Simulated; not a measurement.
Neutral uranium, 92 electrons, occupied as [Rn] 5f3.5 6d1 7s1.5 (fractional occupations, a model configuration).

Calculated with a radial shooting solver on a logarithmic mesh with Libxc functionals: scalar-relativistic Kohn-Sham, BP86, spin-unpolarised, spherical densities, finite nucleus; Fermi nuclear charge, rms radius 5.8571 fm.

Energy parts (hartree):
| part | energy |
|---|---|
| total | -27964.1454 |
| kinetic | 32839.8849 |
| electron-nucleus | -70748.0316 |
| Hartree | 10418.4954 |
| exchange-correlation | -474.4941 |

Orbitals (lengths in bohr, moments of r in powers of bohr):
| orbital | occ. | eigenvalue (hartree) | <r^4> |
|---|---|---|---|
| 1s | 2 | -4260.328 | 1.960e-07 |
| 2s | 2 | -796.6107 | 0.00002685 |
| 2p | 6 | -662.3508 | 0.00002440 |
| 3s | 2 | -201.0871 | 0.0009467 |
| 3p | 6 | -163.7886 | 0.001128 |
| 3d | 10 | -131.2888 | 0.0008711 |
| 4s | 2 | -51.17788 | 0.01915 |
| 4p | 6 | -38.98560 | 0.02657 |
| 4d | 10 | -26.66999 | 0.03345 |
| 4f | 14 | -13.61828 | 0.03873 |
| 5s | 2 | -11.30178 | 0.3471 |
| 5p | 6 | -7.53389 | 0.5735 |
| 5d | 10 | -3.55813 | 1.196 |
| 5f | 3.5 | -0.06444 | 35.25 |
| 6s | 2 | -1.69715 | 8.621 |
| 6p | 6 | -0.80824 | 22.15 |
| 6d | 1 | -0.06926 | 471.2 |
| 7s | 1.5 | -0.14812 | 605.3 |

The highest occupied level is 5f at -1.753 eV. Summed over all electrons, <r^2> = 102.8 bohr^2, which gives a Langevin (diamagnetic) susceptibility term of -81.4 x 10^-6 cm^3/mol.

Time and hardware: the calculation behind this took 0.18 s of wall time on one thread (processor not recorded).
